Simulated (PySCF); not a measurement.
PySCF job for CBrF2, SMILES F[C](F)Br (connectivity only; charge and spin as stated), charge +1, multiplicity 1, PBE0/def2-TZVPD. Geometry: PBE-D3(BJ)/def2-SVP. The multiplicity is an assumed one; other spin states were not compared. The isomer is the one that the SMILES or the coordinates give; other isomers of the formula were not compared.

```python
import numpy as np
from pyscf import gto, scf, dft, lo
from pyscf.data import radii
from pyscf.prop.polarizability import rks as pol

mol = gto.M(
    atom='''
    F     0.00000000    1.07023987   -1.53068046
    C     0.00000000   -0.00000000   -0.85727273
    F     0.00000000   -1.07023987   -1.53068045
    Br    0.00000000    0.00000000    0.93416813
    ''',
    basis='def2-TZVPD',
    charge=1,
    spin=0,
    symmetry=True,
    max_memory=1600,
    verbose=4,
)
mf = dft.RKS(mol, xc='pbe0').density_fit(auxbasis='def2-universal-jkfit')
mf.grids.level = 3
mf.conv_tol = 1e-10
mf.max_cycle = 100
mf.kernel()
mf.analyze()

# [left out here: the lines that compute and print the populations, bond orders and multipoles]
```

Log of the run:

```
[...]
MO #80 (A2 #9), energy= 0.658694622705725 occ= 0
MO #81 (A1 #35), energy= 0.728723412003029 occ= 0
MO #82 (A1 #36), energy= 0.775725024038462 occ= 0
MO #83 (B2 #22), energy= 0.776796367155335 occ= 0
MO #84 (B1 #17), energy= 0.792868340598344 occ= 0
MO #85 (A1 #37), energy= 0.81720881749933 occ= 0
MO #86 (B2 #23), energy= 0.889328198267918 occ= 0
MO #87 (A2 #10), energy= 0.907217723164907 occ= 0
MO #88 (A1 #38), energy= 0.980714833018805 occ= 0
MO #89 (A1 #39), energy= 0.989924264082513 occ= 0
MO #90 (B2 #24), energy= 1.00418756822566 occ= 0
MO #91 (B2 #25), energy= 1.05914890716722 occ= 0
MO #92 (A1 #40), energy= 1.07321029804159 occ= 0
MO #93 (B1 #18), energy= 1.20778745098159 occ= 0
MO #94 (A2 #11), energy= 1.23774078980208 occ= 0
MO #95 (A1 #41), energy= 1.24254678802958 occ= 0
MO #96 (B1 #19), energy= 1.24479496564969 occ= 0
MO #97 (B2 #26), energy= 1.25932295137755 occ= 0
MO #98 (A1 #42), energy= 1.29888418856819 occ= 0
MO #99 (A2 #12), energy= 1.32569638286626 occ= 0
MO #100 (B1 #20), energy= 1.34295219907296 occ= 0
MO #101 (A1 #43), energy= 1.38928990954008 occ= 0
MO #102 (B2 #27), energy= 1.39881917286912 occ= 0
MO #103 (B1 #21), energy= 1.45011985447026 occ= 0
MO #104 (A1 #44), energy= 1.4715695614292 occ= 0
MO #105 (B2 #28), energy= 1.49924229877421 occ= 0
MO #106 (B1 #22), energy= 1.58643634318318 occ= 0
MO #107 (A1 #45), energy= 1.60035107632775 occ= 0
MO #108 (B2 #29), energy= 1.63050299517897 occ= 0
MO #109 (B2 #30), energy= 1.84206716194735 occ= 0
MO #110 (A2 #13), energy= 1.87021135989434 occ= 0
MO #111 (A1 #46), energy= 1.89961063925875 occ= 0
MO #112 (B1 #23), energy= 1.91026369307914 occ= 0
MO #113 (A1 #47), energy= 2.0466868180731 occ= 0
MO #114 (A2 #14), energy= 2.08841344640087 occ= 0
MO #115 (B1 #24), energy= 2.14891779031795 occ= 0
MO #116 (B2 #31), energy= 2.15172487068325 occ= 0
MO #117 (B2 #32), energy= 2.30559414443233 occ= 0
MO #118 (A1 #48), energy= 2.35566733377308 occ= 0
MO #119 (B2 #33), energy= 2.46864209219239 occ= 0
MO #120 (A1 #49), energy= 2.47810439975986 occ= 0
MO #121 (A1 #50), energy= 2.66357992020648 occ= 0
MO #122 (B1 #25), energy= 2.73939393361806 occ= 0
MO #123 (A1 #51), energy= 2.82324876274721 occ= 0
MO #124 (A2 #15), energy= 2.84355463967114 occ= 0
MO #125 (B1 #26), energy= 2.89344702749477 occ= 0
MO #126 (A2 #16), energy= 3.00038595790601 occ= 0
MO #127 (B1 #27), energy= 3.00648753723861 occ= 0
MO #128 (A1 #52), energy= 3.08445155867272 occ= 0
MO #129 (B2 #34), energy= 3.09622005613822 occ= 0
MO #130 (B2 #35), energy= 3.12695449630411 occ= 0
MO #131 (B2 #36), energy= 3.16203463801879 occ= 0
MO #132 (A1 #53), energy= 3.26844267438155 occ= 0
MO #133 (B1 #28), energy= 3.47216292751472 occ= 0
MO #134 (A1 #54), energy= 3.47412964701796 occ= 0
MO #135 (A2 #17), energy= 3.5884656923008 occ= 0
MO #136 (A1 #55), energy= 3.66720394483121 occ= 0
MO #137 (B2 #37), energy= 3.7826668257003 occ= 0
MO #138 (B2 #38), energy= 3.83875910110101 occ= 0
MO #139 (A2 #18), energy= 3.86890898270957 occ= 0
MO #140 (A1 #56), energy= 3.87897341137824 occ= 0
MO #141 (B1 #29), energy= 3.95730552963569 occ= 0
MO #142 (A1 #57), energy= 3.96772654233619 occ= 0
MO #143 (B2 #39), energy= 4.1239837615962 occ= 0
MO #144 (A1 #58), energy= 4.37090189549108 occ= 0
MO #145 (A1 #59), energy= 4.92092072758328 occ= 0
MO #146 (B2 #40), energy= 5.19657123370509 occ= 0
MO #147 (A2 #19), energy= 6.53690541149894 occ= 0
MO #148 (B2 #41), energy= 6.54908282236711 occ= 0
MO #149 (B1 #30), energy= 6.54958174047021 occ= 0
MO #150 (A1 #60), energy= 6.55266575006451 occ= 0
MO #151 (A2 #20), energy= 6.57357039158583 occ= 0
MO #152 (B2 #42), energy= 6.67423756305958 occ= 0
MO #153 (A1 #61), energy= 6.72478449735967 occ= 0
MO #154 (B1 #31), energy= 6.79066755223265 occ= 0
MO #155 (A1 #62), energy= 6.89884953438803 occ= 0
MO #156 (B1 #32), energy= 7.03919852721735 occ= 0
MO #157 (A2 #21), energy= 7.13351497938141 occ= 0
MO #158 (B2 #43), energy= 7.13795246913773 occ= 0
MO #159 (A1 #63), energy= 7.2902553572954 occ= 0
MO #160 (B2 #44), energy= 7.53229162269707 occ= 0
MO #161 (A1 #64), energy= 7.76683066587834 occ= 0
MO #162 (A2 #22), energy= 8.15282756945821 occ= 0
MO #163 (B2 #45), energy= 8.23330859059697 occ= 0
MO #164 (A1 #65), energy= 8.2388965494933 occ= 0
MO #165 (B1 #33), energy= 8.25159023645135 occ= 0
MO #166 (B1 #34), energy= 8.51124245652034 occ= 0
MO #167 (A2 #23), energy= 8.52746954097235 occ= 0
MO #168 (B2 #46), energy= 8.60923388670862 occ= 0
MO #169 (A1 #66), energy= 8.76758940299846 occ= 0
MO #170 (A1 #67), energy= 8.95572281108777 occ= 0
MO #171 (B2 #47), energy= 8.97219178210769 occ= 0
MO #172 (A1 #68), energy= 22.5754466764862 occ= 0
MO #173 (A1 #69), energy= 57.0749591892638 occ= 0
MO #174 (B2 #48), energy= 57.1285424263797 occ= 0
 ** Mulliken pop on meta-lowdin orthogonal AOs  **
 ** Mulliken pop  **
pop of  0 F 1s            1.99997
pop of  0 F 2s            1.80646
pop of  0 F 3s            0.00425
pop of  0 F 4s            0.00062
pop of  0 F 5s            0.00062
pop of  0 F 6s            0.00069
pop of  0 F 2px           1.77960
pop of  0 F 2py           1.63344
pop of  0 F 2pz           1.79423
pop of  0 F 3px           0.00438
pop of  0 F 3py           0.00385
pop of  0 F 3pz           0.00513
pop of  0 F 4px           0.00071
pop of  0 F 4py           0.00063
pop of  0 F 4pz           0.00057
pop of  0 F 5px           0.00008
pop of  0 F 5py           0.00050
pop of  0 F 5pz           0.00063
pop of  0 F 3dxy          0.00223
pop of  0 F 3dyz          0.00561
pop of  0 F 3dz^2         0.00195
pop of  0 F 3dxz          0.00099
pop of  0 F 3dx2-y2       0.00385
pop of  0 F 4dxy          0.00027
pop of  0 F 4dyz          0.00147
pop of  0 F 4dz^2         0.00062
pop of  0 F 4dxz          0.00021
pop of  0 F 4dx2-y2       0.00115
pop of  0 F 5dxy          0.00010
pop of  0 F 5dyz          0.00041
pop of  0 F 5dz^2         0.00026
pop of  0 F 5dxz          0.00011
pop of  0 F 5dx2-y2       0.00031
pop of  0 F 4f-3          0.00010
pop of  0 F 4f-2          0.00008
pop of  0 F 4f-1          0.00012
pop of  0 F 4f+0          0.00009
pop of  0 F 4f+1          0.00000
pop of  0 F 4f+2          0.00021
pop of  0 F 4f+3          0.00006
pop of  1 C 1s            1.99993
pop of  1 C 2s            0.92141
pop of  1 C 3s            0.01120
pop of  1 C 4s            0.00251
pop of  1 C 5s            0.00056
pop of  1 C 6s            0.00034
pop of  1 C 2px           0.70884
pop of  1 C 2py           0.70884
pop of  1 C 2pz           0.89444
pop of  1 C 3px           0.00660
pop of  1 C 3py           0.01186
pop of  1 C 3pz           0.00972
pop of  1 C 4px           0.00120
pop of  1 C 4py           0.00380
pop of  1 C 4pz           0.00236
pop of  1 C 3dxy          0.00512
pop of  1 C 3dyz          0.00503
pop of  1 C 3dz^2         0.00778
pop of  1 C 3dxz          0.00595
pop of  1 C 3dx2-y2       0.00284
pop of  1 C 4dxy          0.00070
pop of  1 C 4dyz          0.00080
pop of  1 C 4dz^2         0.00187
pop of  1 C 4dxz          0.00071
pop of  1 C 4dx2-y2       0.00033
pop of  1 C 5dxy          0.00087
pop of  1 C 5dyz          0.00137
pop of  1 C 5dz^2         0.00082
pop of  1 C 5dxz          0.00166
pop of  1 C 5dx2-y2       0.00044
pop of  1 C 4f-3          0.00070
pop of  1 C 4f-2          0.00020
pop of  1 C 4f-1          0.00079
pop of  1 C 4f+0          0.00162
pop of  1 C 4f+1          0.00055
pop of  1 C 4f+2          0.00094
pop of  1 C 4f+3          0.00064
pop of  2 F 1s            1.99997
pop of  2 F 2s            1.80646
pop of  2 F 3s            0.00425
pop of  2 F 4s            0.00062
pop of  2 F 5s            0.00062
pop of  2 F 6s            0.00069
pop of  2 F 2px           1.77960
pop of  2 F 2py           1.63344
pop of  2 F 2pz           1.79423
pop of  2 F 3px           0.00438
pop of  2 F 3py           0.00385
pop of  2 F 3pz           0.00513
pop of  2 F 4px           0.00071
pop of  2 F 4py           0.00063
pop of  2 F 4pz           0.00057
pop of  2 F 5px           0.00008
pop of  2 F 5py           0.00050
pop of  2 F 5pz           0.00063
pop of  2 F 3dxy          0.00223
pop of  2 F 3dyz          0.00561
pop of  2 F 3dz^2         0.00195
pop of  2 F 3dxz          0.00099
pop of  2 F 3dx2-y2       0.00385
pop of  2 F 4dxy          0.00027
pop of  2 F 4dyz          0.00147
pop of  2 F 4dz^2         0.00062
pop of  2 F 4dxz          0.00021
pop of  2 F 4dx2-y2       0.00115
pop of  2 F 5dxy          0.00010
pop of  2 F 5dyz          0.00041
pop of  2 F 5dz^2         0.00026
pop of  2 F 5dxz          0.00011
pop of  2 F 5dx2-y2       0.00031
pop of  2 F 4f-3          0.00010
pop of  2 F 4f-2          0.00008
pop of  2 F 4f-1          0.00012
pop of  2 F 4f+0          0.00009
pop of  2 F 4f+1          0.00000
pop of  2 F 4f+2          0.00021
pop of  2 F 4f+3          0.00006
pop of  3 Br 1s           1.99997
pop of  3 Br 2s           1.99930
pop of  3 Br 3s           1.99720
pop of  3 Br 4s           1.90515
pop of  3 Br 5s           0.00371
pop of  3 Br 6s           0.00197
pop of  3 Br 7s           0.00108
pop of  3 Br 2px          1.99998
pop of  3 Br 2py          1.99998
pop of  3 Br 2pz          1.99998
pop of  3 Br 3px          1.99977
pop of  3 Br 3py          1.99983
pop of  3 Br 3pz          1.99964
pop of  3 Br 4px          1.67336
pop of  3 Br 4py          1.92555
pop of  3 Br 4pz          1.00054
pop of  3 Br 5px          0.00698
pop of  3 Br 5py          0.00622
pop of  3 Br 5pz          0.01164
pop of  3 Br 6px          0.00044
pop of  3 Br 6py          0.00046
pop of  3 Br 6pz          0.00120
pop of  3 Br 7px          0.00003
pop of  3 Br 7py          0.00026
pop of  3 Br 7pz          0.00013
pop of  3 Br 3dxy         1.99997
pop of  3 Br 3dyz         1.99994
pop of  3 Br 3dz^2        1.99992
pop of  3 Br 3dxz         1.99994
pop of  3 Br 3dx2-y2      1.99997
pop of  3 Br 4dxy         0.00011
pop of  3 Br 4dyz         0.00441
pop of  3 Br 4dz^2        0.00883
pop of  3 Br 4dxz         0.00657
pop of  3 Br 4dx2-y2      0.00011
pop of  3 Br 5dxy         0.00002
pop of  3 Br 5dyz         0.00144
pop of  3 Br 5dz^2        0.00019
pop of  3 Br 5dxz         0.00075
pop of  3 Br 5dx2-y2      0.00001
pop of  3 Br 6dxy         0.00001
pop of  3 Br 6dyz         0.00030
pop of  3 Br 6dz^2        0.00085
pop of  3 Br 6dxz         0.00040
pop of  3 Br 6dx2-y2      0.00003
pop of  3 Br 7dxy         0.00002
pop of  3 Br 7dyz         0.00008
pop of  3 Br 7dz^2        0.00043
pop of  3 Br 7dxz         0.00016
pop of  3 Br 7dx2-y2      0.00004
pop of  3 Br 4f-3         0.00001
pop of  3 Br 4f-2         0.00003
pop of  3 Br 4f-1         0.00065
pop of  3 Br 4f+0         0.00117
pop of  3 Br 4f+1         0.00075
pop of  3 Br 4f+2         0.00005
pop of  3 Br 4f+3         0.00001
 [note: PySCF takes these on meta-Lowdin orbitals]
 ** Mulliken atomic charges  **
charge of    0F =     -0.05657
charge of    1C =      0.67467
charge of    2F =     -0.05657
charge of    3Br =      0.43847

WARN: System has nonzero charge 1; the dipole moment is origin-dependent.
Location of origin: [0. 0. 0.]

Dipole moment(X, Y, Z, Debye):  0.00000,  0.00000, -0.55735
Mulliken charges [0.0369 0.6643 0.0369 0.262 ] spin [0. 0. 0. 0.]
lowdin charges [ 0.2656 -0.7406  0.2656  1.2093] spin [0. 0. 0. 0.]
meta_lowdin charges [-0.0566  0.6747 -0.0566  0.4385] spin [0. 0. 0. 0.]
IAO charges [-0.0781  0.6679 -0.0781  0.4883] spin [0. 0. 0. 0.]
bond order F1-C2: Mayer 1.330, Wiberg (Lowdin) 2.265
bond order F1-F3: Mayer 0.016, Wiberg (Lowdin) 0.405
bond order C2-F3: Mayer 1.330, Wiberg (Lowdin) 2.265
bond order F1-Br4: Mayer 0.051, Wiberg (Lowdin) 0.394
bond order C2-Br4: Mayer 1.244, Wiberg (Lowdin) 2.299
bond order F3-Br4: Mayer 0.051, Wiberg (Lowdin) 0.394
dipole / D [ 0.      0.     -0.5574] traceless quadrupole (Buckingham) / D A [[-3.8161  0.      0.    ]
 [ 0.     -4.1159 -0.    ]
 [ 0.     -0.      7.9319]]
ESP charges [0.1363 0.2295 0.1363 0.4979]
Isotropic polarizability 30.6335462951
Polarizability anisotropy 17.7009710119
```

The run converged.

Cost: around 30 core-seconds (rough).
